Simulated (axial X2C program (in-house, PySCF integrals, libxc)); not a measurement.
**SnAt: from Re and ωe to a spectrum**

A bond curve at the PBE0 level, 2c, was computed with an axial X2C code built on PySCF integrals (basis At dyall-v2z [10s12p9d5f], Sn dyall-v2z [9s9p7d] (cores contracted in-house)) for the state Ω = 1/2 (⟨Sz⟩ = -0.49, ⟨Lz⟩ = 0.99 at PBE0). Its fit gives Re = 2.8389 Å, ωe = 162.1 cm⁻¹, ωexe = 0.303 cm⁻¹ and αe = 6.883e-05 cm⁻¹; the masses are 209.9871 and 119.9022 u. Two-component means X2C with spin–orbit coupling and atomic mean-field Coulomb and Gaunt terms.

(1) Find the reduced mass, Be and the force constant.

(2) A Morse curve ties αe to the other constants (Pekeris). How well does that hold?

(3) The dipole moment p changes by 4.47 D/Å at Re. What harmonic infrared intensity follows?

(4) Estimate the centrifugal constant by the Kratzer relation.

(5) Where do the fundamental and the first overtone lie?

One determinant describes the state; a PBE0 search over occupations chose it and may have missed a lower one. Density functionals use the spin component along the axis (collinear). The functionals have no current-density term, which raises determinants with orbital currents, atoms included. Other states lie close and PBE0, whose exact exchange favours high spin, may order them wrongly; the determinant shown need not be the ground state. The nearest other 2c determinant of the search, Ω = 3/2, lies 0.42 eV up at the distance of the search.

Results:

(1) From the PBE0 values: μ = 76.3223 u. Be = 16.8576/(μ Re²) = 0.02741 cm⁻¹. k = 5.8918×10⁻⁷ μ ωe² = 1.18 mdyn/Å.

(2) αe(Morse) = 6Be²/ωe × (√(ωexe/Be) − 1) = 6.464e-05 cm⁻¹; the PBE0 curve gives 6.883e-05 cm⁻¹, a ratio of 0.94.

(3) I = 42.256 × (dp/dR)²/μ = 11 km/mol.

(4) D = 4Be³/ωe² = 3.13e-09 cm⁻¹.

(5) ν(1←0) = ωe − 2ωexe = 161.5 cm⁻¹; ν(2←0) = 2ωe − 6ωexe = 322.4 cm⁻¹.

Run time: the run behind this (2 atoms in its input) needed 26 s of wall time on one thread of Arm Neoverse N1. The host was shared with other jobs.
